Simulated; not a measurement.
Someone proposes this structure and relaxes it. LaH3, start shape: trigonal planar.

```xyz
4

La     0.0000     0.0000     0.0000
H      2.3097     0.0000     0.0000
H     -1.1548     2.0002     0.0000
H     -1.1548    -2.0002     0.0000
```
Charge 0, spin multiplicity 1.

Method: PBE0-D3(BJ)/def2-TZVP with def2 ECPs, restricted as run.

After 4 energy evaluations the energy has fallen by 0.300 eV and the intended bonds are there, in a shape that is trigonal planar. The end point (D3h): first-order saddle, 284i cm⁻¹. The lowest imaginary mode moves mainly H2, H3, H4. The symmetry of the start probably held the run here.
Followed downhill from there, the structure relaxes by a further 0.084 eV and now the bonds are those of the previous point, in a shape that is pyramidal, angles summing to 332° (now against before: sorted bond angles differing by up to 9°). The end point (C3v): minimum.

Final geometry:
```xyz
4

La     0.0001     0.0000     0.3438
H      2.0114     0.0000    -0.3131
H     -1.0057     1.7418    -0.3131
H     -1.0057    -1.7418    -0.3131
```

Spin–orbit coupling is left out, which matters for heavy atoms. Bonds are judged by distance (1.2 times the sum of covalent radii, 1.32 for bridging hydrogen, 1.5 where pieces are held stiffly; atoms across a flat four-ring of two O, N, S or halogen bridges, and doubly bridged s-block atoms, are not joined).
